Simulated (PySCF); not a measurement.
# Löwdin shares of the frontier orbitals

InH2(iPr), C3H9In.
Cartesian coordinates in Å at the PBE0-D3(BJ)/def2-SVP level; atoms count from 1:
```
atom  x, y, z in Å
In1    1.368    1.487   -0.040
H2     3.106    1.559    0.030
H3     0.461    2.977   -0.085
C4     0.249   -0.401   -0.045
C5    -0.699   -0.478   -1.236
C6    -0.495   -0.567    1.277
H7     0.999   -1.205   -0.131
H8    -0.170   -0.432   -2.203
H9    -1.438    0.341   -1.227
H10   -1.272   -1.424   -1.228
H11   -1.068   -1.514    1.294
H12    0.183   -0.589    2.147
H13   -1.224    0.244    1.446
```

Computed with PySCF 2.14.0, density-fitted response routines, TDDFT B3LYP/def2-SVPD, vertical, gas phase, core orbitals frozen in the response, def2 core potentials past Kr. Spin–orbit coupling is left out.

Kohn–Sham orbitals with the atoms that hold most of them (Löwdin shares over 4%, at most four atoms; ? is withheld):

```json
{"orbital": "HOMO-3", "ε (eV)": "-9.47", "atoms": "C5 26%, C6 25%, C4 20%, H12 12%"}
{"orbital": "HOMO-2", "ε (eV)": "-9.28", "atoms": "C4 28%, C5 16%, C6 16%, H7 15%"}
{"orbital": "HOMO-1", "ε (eV)": "-7.68", "atoms": "In1 40%, H3 28%, H2 27%"}
{"orbital": "HOMO", "ε (eV)": "?", "atoms": "?"}
{"orbital": "LUMO", "ε (eV)": "-1.86", "atoms": "?"}
{"orbital": "LUMO+1", "ε (eV)": "-0.09", "atoms": "In1 39%, C4 14%, H2 13%, H3 12%"}
{"orbital": "LUMO+2", "ε (eV)": "0.15", "atoms": "In1 56%, H2 10%, H3 8%"}
```

Problem. Which atoms hold the LUMO, and with what shares?

Solution. In1 (bonded to C and 2 H) 68%; H2 (bonded to In) 8%; H3 (bonded to In) 8%; C4 (bonded to 2 C, In and H) 5%. By element: indium 68%, hydrogen 16% or more, carbon 5% or more.

Problem. Which atoms hold the HOMO, and with what shares?

Solution. C4 (bonded to 2 C, In and H) 35%; In1 (bonded to C and 2 H) 22%; C6 (bonded to C and 3 H) 8%; C5 (bonded to C and 3 H) 8%. By element: carbon 51%, indium 22%.

Problem. What is the HOMO energy, and the HOMO–LUMO gap?

Solution. ε(HOMO) = -6.61 eV; the gap is 4.75 eV (0.1746 hartree).

Problem. How does S1 compare with the orbital gap of 4.75 eV?

Solution. S1 is at 3.75 eV (f = 0.0001), 1.00 eV below the gap, made of HOMO→LUMO (100%). 

Problem. One configuration dominates each of S1, S2 and S5. Which, and how do the shares of the two leading atoms of either orbital change from the occupied to the empty one?

Solution. 
- S1 (3.75 eV, f 0.0001), HOMO→LUMO (100%): C4 35% → 5%, In1 22% → 68%, H2 at most 8% → 8%
- S2 (4.75 eV, f 0.0000), HOMO-1→LUMO (100%): In1 40% → 68%, H3 28% → 8%, H2 27% → 8%
- S5 (6.52 eV, f 0.0002), HOMO-2→LUMO (100%): C4 28% → 5%, C5 16% → at most 6%, In1 at most 16% → 68%, H2 at most 16% → 8%

One conformer stands for the species.

Timing: the TDDFT B3LYP/def2-SVPD run behind this (13 atoms in its input) needed 40 s of wall time on one thread (processor not recorded).
